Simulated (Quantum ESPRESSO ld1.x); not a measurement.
Results of a calculation; reference values are marked as such.
Mn+, configuration [Ar] 3d4.5 4s1.5 (fractional occupations, a model configuration). Level of theory: non-relativistic Kohn-Sham, BLYP, spin-unpolarised, spherical densities, point nucleus (ld1.x of Quantum ESPRESSO 7.5).

X-ray form factor f0, the Fourier transform of the density (f0(0) = 24):

| sin(theta)/lambda (1/angstrom) | f0 (electrons) |
|---|---|
| 0.05 | 23.495 |
| 0.1 | 22.198 |
| 0.15 | 20.542 |
| 0.2 | 18.838 |
| 0.25 | 17.211 |
| 0.3 | 15.688 |
| 0.4 | 12.994 |
| 0.5 | 10.845 |
| 0.6 | 9.256 |
| 0.8 | 7.354 |
| 1 | 6.325 |
| 1.25 | 5.357 |
| 1.5 | 4.447 |
| 2 | 2.927 |

Run time: the calculation behind this needed 1.1 s of wall time on one thread (processor not recorded).
